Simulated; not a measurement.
Polarisability of the molybdenum ion Mo+, [Kr] 4d5, at imaginary frequency. Method: scalar-relativistic Kohn-Sham, LDA (Slater exchange, Perdew-Wang correlation), spin-unpolarised, spherical densities, finite nucleus; Fermi nuclear charge, rms radius 4.4091 fm; computed with a radial shooting solver on a logarithmic mesh with Libxc functionals. Response by self-consistent Sternheimer equations with the Hartree and adiabatic LDA kernel, the relativistic mass of each level held fixed and spin-orbit coupling left out.

| w (hartree) | alpha1(iw) (bohr^3) |
|---|---|
| 0.00266 | 24.42 |
| 0.0143 | 24.34 |
| 0.0360 | 23.89 |
| 0.0697 | 22.62 |
| 0.118 | 20.18 |
| 0.186 | 16.88 |
| 0.280 | 13.44 |
| 0.413 | 10.32 |
| 0.605 | 7.579 |
| 0.892 | 5.232 |
| 1.35 | 3.301 |
| 2.12 | 1.815 |
| 3.59 | 0.8164 |
| 6.94 | 0.2833 |
| 17.5 | 0.06628 |

Static values: alpha1 = 24.42 bohr^3 (3.619 angstrom^3; uncoupled 36.74). C6 = 160.0, triple-dipole C9 = 2534 atomic units. One-pole (London) frequency 4 C6 / (3 alpha1^2) = 0.358 hartree, against 0.392 for minus the highest occupied eigenvalue.

Run time: the run behind this took 1.1 s (wall time) on one thread (processor not recorded).
